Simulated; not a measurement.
PBE against PBE0 for HfO(OH)2, multiplicity 1. Each level is taken at its own relaxed geometries (where no basis is named, def2-TZVP with def2 ECPs; DFT functionals carry a dispersion term only where D3 is named).

The structure compared is the lowest at PBE0 among those that both levels reach and that pass the checks made (modes over 15 cm⁻¹, clear bonding, no singlet with degenerate open orbitals and, where defined, T1 under 0.022 for singlets or 0.03 for open shells and <S²> within 0.1 of the pure value). Its geometry at PBE0:

```xyz
6

Hf    -0.2543    -0.5537     0.2400
O     -1.4078     0.2514     1.3080
O     -0.6460    -0.1990    -1.6498
H     -1.2968     0.3316    -2.1064
O      1.6000    -0.1839     0.7648
H      2.0049     0.3537     1.4435
```
Charge 0, spin multiplicity 1.

```csv
quantity,PBE,PBE0,PBE − PBE0
mean O–H bond (Å),0.968,0.956,+0.012
shortest O–Hf bond (Å),1.784,1.766,+0.018
longest O–Hf bond (Å),1.975,1.962,+0.013
highest mode (cm⁻¹),3787,3957,-170
harmonic zero-point energy (kcal/mol),17.26,17.82,-0.56
```

The ab initio and DFT runs are restricted. Only some starts were tried; other isomers or loose complexes may lie lower. Modes are matched by rank, not by symmetry. 

PBE0 is itself an approximate functional, so these are differences between two approximations. Differences are taken before rounding.
Like structures have the same bonds, angles within 12° and torsions within 30°; open shells and d-metal species must also agree within 0.045 Å and 12 % in the top mode, and such a diatomic may not be both longer by over 0.015 Å and stiffer by over 3 % at one level, to screen out the grossest mismatches of electronic state.
Spin–orbit coupling is left out, which matters for heavy atoms.
Bonds are judged by distance (1.2 times the sum of covalent radii, 1.32 for bridging hydrogen, 1.5 where pieces are held stiffly; atoms across a flat four-ring of two O, N, S or halogen bridges, and doubly bridged s-block atoms, are not joined).
